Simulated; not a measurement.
The program was given this input:
Input:
```yaml
crystal:
  periodic: [false, false, false]
  atoms:
    - {symbol: Si, position_ang: [-0.00000000, -0.00000000, -1.05277662]}
    - {symbol: Cl, position_ang: [0.00000000, 0.00000000, 0.86699251]}
basis:
  gaussian:
    orbitals: 6-311G__.json
hamiltonian:
  xc: blyp
total_charge: 2
magnetization: {spin_polarized: false, initial_magnetization: 3}
```
The basis file holds 6-311G** in the JSON format of the Basis Set Exchange.

The run is restricted open-shell with three unpaired electrons (a quartet), so <S^2> is 3.75 by definition.

What number of basis functions does 6-311G** give here, with Cartesian d functions?

54

Give the total energy of this quartet dication, at the fixed geometry above, at the level BLYP/6-311G**.

-748.5413 Eh
